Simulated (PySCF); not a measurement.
Si(CF3)(Cl)2(Me), SMILES C[Si](Cl)(Cl)C(F)(F)F, singlet (B3LYP/def2-SVP optimised geometry):

```
11

C     -1.366    -1.943    -1.427
Si    -0.682    -0.971     0.000
Cl    -1.383     0.971     0.000
Cl     1.383    -0.971     0.000
C     -1.245    -1.773     1.670
F     -2.594    -1.841     1.721
F     -0.781    -3.039     1.762
F     -0.830    -1.108     2.758
H     -2.467    -1.945    -1.389
H     -1.048    -1.499    -2.383
H     -1.006    -2.983    -1.384
```

Method: B3LYP/def2-TZVP run with PySCF.

Question: What are the frontier orbital energies and the dipole moment?

Answer: HOMO-2 -9.56 eV, HOMO-1 -9.27 eV, HOMO -8.97 eV, LUMO -0.28 eV, LUMO+1 0.08 eV; dipole moment 2.48 D.

On the same geometry PBE/def2-TZVP run with PySCF gives HOMO-2 -8.36 eV, HOMO-1 -8.10 eV, HOMO -7.71 eV, LUMO -1.02 eV, LUMO+1 -0.68 eV; dipole moment 2.33 D.

Meta-Löwdin charges at B3LYP/def2-TZVP: C1 -0.60, Si2 0.97, Cl3 -0.27, Cl4 -0.27, C5 0.56, F6 -0.28, F7 -0.28, F8 -0.27, H9 0.15, H10 0.14, H11 0.15.
